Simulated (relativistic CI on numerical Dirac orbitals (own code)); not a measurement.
## Judd-Ofelt analysis for Es⁵⁺

Method of calculation: Dirac-Coulomb-Breit CI, separate exchange-only KLI orbitals for each configuration, QED by a radiative potential, unscaled Slater integrals (own radial code, finite nucleus).

Configuration 5f8 alone, in intermediate coupling. Take Ω₂ = 1.09, Ω₄ = 5.59, Ω₆ = 4.36 (10⁻²⁰ cm²) and refractive index n = 1.95 as given. A_ED = 64π⁴e²ν³ n(n² + 2)²/[27h(2J + 1)] Σ Ω_λ |U^λ|², in Gaussian units with ν in cm⁻¹, and A_MD is n³ times the free-ion magnetic-dipole rate; a dash marks a rate that is forbidden or under 2 % of the level's free-ion decay.

Emitting level 7F_4 at 21825 cm⁻¹ (radiative decay alone: multiphonon quenching in a host is left out, and the level can lie too high or too low):

| To | ν (cm⁻¹) | U² squared | U⁴ squared | U⁶ squared | Free-ion A(M1) (s⁻¹) |
| --- | --- | --- | --- | --- | --- |
| 7F_6 | 21825 | 0.0001 | 0.0343 | 0.0663 | - |
| 7F_4 | 15616 | 0.0000 | 0.0041 | 0.0075 | 4.87 |
| 7F_5 | 15176 | 0.1975 | 0.0059 | 0.0757 | 98 |
| 7F_3 | 11415 | 0.0720 | 0.0171 | 0.0184 | 20.4 |
| 7F_2 | 10597 | 0.0073 | 0.0034 | 0.0015 | - |
| 7F_1 | 8580 | 0.0000 | 0.0428 | 0.0000 | - |
| 7F_0 | 8197 | 0.0000 | 0.0221 | 0.0000 | - |

Q: Give the rates, branching ratios and the radiative lifetime.

A: The rates are:

| To | λ (nm) | A_ED (s⁻¹) | A_MD (s⁻¹) | β (%) |
| --- | --- | --- | --- | --- |
| 7F_6 | 458 | 2930 | 0 | 53.0 |
| 7F_4 | 640 | 124 | 36.1 | 2.9 |
| 7F_5 | 659 | 1190 | 727 | 34.6 |
| 7F_3 | 876 | 222 | 151 | 6.7 |
| 7F_2 | 944 | 23.2 | 0 | 0.4 |
| 7F_1 | 1165 | 88.7 | 0 | 1.6 |
| 7F_0 | 1220 | 39.9 | 0 | 0.7 |

τ_rad = 1.81e-04 s. Computed level positions enter as ν³, so measured ones would change the rates. For the strongest line (458 nm) and an assumed effective width Δλ = 6.3 nm (300 cm⁻¹), the Füchtbauer-Ladenburg formula σ = λ⁴A/(8πcn²Δλ) gives a peak emission cross-section of 0.72 × 10⁻²⁰ cm².

Run time: the calculation behind this needed 0.2 s on one thread (processor not recorded).
